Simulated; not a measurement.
Reactions of `[CH3][SnH2][SiH2]F`.

Program: an electronic-structure code. Geometries: PBE0-D4/def2-TZVP. ΔE: electronic, gas phase. CCSD(T)/CBS adds triple-zeta CCSD(T) − MP2 to the extrapolated MP2 energy (def2 sets, frozen cores). This one scheme is used for every species. def2 core potentials past Kr. For Se, Sn outer-core shells are correlated without core-valence functions, which leaves a few kJ/mol of doubt a bond. Scalar relativity is left out up to krypton. One conformer a species, not always the lowest.

Problem. Order these by ΔE at CCSD(T)/CBS, lowest first. (Best estimate.)
A. `[CH3][SnH2][SiH2]F` + H₂ → `[CH3][SnH2][SiH3]` + H–F
B. `[CH3][SnH2][SiH2]F` → `C[SiH](F)[SnH3]`
C. `[CH3][SnH2][SiH2]F` + `N=C=O` → `[CH3][SnH2][N]=C=O` + `F[SiH3]`
D. `[CH3][SnH2][SiH2]F` + dimethyl ether → `COC[SiH2]F` + `[CH3][SnH3]`
E. `[CH3][SnH2][SiH2]F` + `O[SiH2]S` → `O[SiH2]S[SiH2]F` + `[CH3][SnH3]`
F. `[CH3][SnH2][SiH2]F` + `B[Se][SiH2]Cl` → `[CH3][SnH2][SiH2]Cl` + `B[Se][SiH2]F`
G. `[CH3][SnH2][SiH2]F` + H₂ → `[CH3][SnH3]` + `F[SiH3]`
H. `[CH3][SnH2][SiH2]F` → `C[SiH2][SnH2][F]`

Solution. E (-52.7 kJ/mol), C (-42.4 kJ/mol), B (-21.9 kJ/mol), F (-11.1 kJ/mol), G (-0.2 kJ/mol), D (+37.9 kJ/mol), H (+47.3 kJ/mol), A (+94.5 kJ/mol).

Largest T1 diagnostic: 0.018, for `N=C=O`.

Wall-clock times of runs on species here: PBE0-D4/def2-TZVP vibrational analysis (10 runs), 0.15 s to 2.3 min each. They ran on 2 to 4 threads of various AMD EPYC and Arm Neoverse processors (where recorded), plus one NVIDIA H100 GPU for one of the runs. Some shared hosts and GPUs; development build.
